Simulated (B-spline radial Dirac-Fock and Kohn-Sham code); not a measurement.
Auger decay of the M5 hole in Rn²⁺

System: the Rn²⁺ ion, [Xe] 4f14 5d10 6s2 6p4.

The run's input, task.json:

```json
{"items": [{
  "Z": 86,
  "q": 2,
  "cfg": [[1, 0, 2], [2, 0, 2], [2, 1, 6], [3, 0, 2], [3, 1, 6], [3, 2, 10], [4, 0, 2], [4, 1, 6], [4, 2, 10], [4, 3, 14], [5, 0, 2], [5, 1, 6], [5, 2, 10], [6, 0, 2], [6, 1, 4]],
  "A": 222,
  "rrms": 5.6915,
  "do": ["binding", "quiet", "decay"],
  "holes": ["K", "L1", "L2", "L3", "M1", "M2", "M3", "M4", "M5", "N1", "N2", "N3", "N4", "N5", "N6", "N7"]
}]}
```

Command: `python xray_run.py task.json out`

These are calculated numbers from a radial finite-basis atomic code; the model is independent-particle radiative and Coulomb Auger rates from relativistic LDA hole-state orbitals, with Dirac-Fock energies. Kinetic energies are configuration averages from the vacuum level; the two-hole energies are estimated from single-hole states.

```csv
transition,kinetic energy (eV),width (meV),share (%)
M5-N1N5,1189.7,103,3.5
M5-N2N5,1332.1,106,3.6
M5-N3N5,1493.6,157,5.3
M5-N1N7,1501.0,50.2,1.7
M5-N2N7,1644.2,28.4,1.0
M5-N4N5,1722.9,223,7.5
M5-N5N5,1753.0,248,8.3
M5-N4N7,2035.3,127,4.3
M5-N5N6,2058.2,198,6.7
M5-N5N7,2067.2,320,10.8
M5-N5O3,–,32.4,1.1
M5-N5O4,2254.8,34.2,1.2
M5-N5O5,2259.9,64.9,2.2
M5-N6N7,2370.2,534,18.0
M5-N7N7,2377.9,366,12.3
M5-N7O5,2572.4,39.1,1.3
```

A dash stands for an energy that rests on an unreliable hole state.

The listed channels hold 89 % of the non-radiative rate. Summed by principal shells, of 2.97 eV in all: MNN 86.9 %, MNO 12.0 %, MOO 0.6 %, MNP 0.5 %.
